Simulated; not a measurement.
The gradient vanishes at this geometry of SiHF (point group C∞v).

```xyz
3

Si     0.0000     0.0000    -0.0254
H      0.0000     0.0000     1.7137
F      0.0000     0.0000    -1.6884
```
Charge 0, spin multiplicity 1.

Task: A frequency calculation with r2SCAN/def2-TZVP, restricted follows. What does it show?

Result: Saddle of order 2, 1466i, 1466i cm⁻¹. Vibrational wavenumbers (cm⁻¹): 1466i, 1466i, 642, 1312. The lowest imaginary mode moves mainly H2. Stepping along it and relaxing lowers the energy by 74.6 kcal/mol: the molecule bends at Si to 96° and the stretched Si–H bond shortens, SMILES F[SiH] (that point against this one: H–Si 1.54 against 1.74 Å; F–Si 1.61 against 1.66 Å; sorted bond angles differing by up to 84°), and the point group is then Cs (minimum).
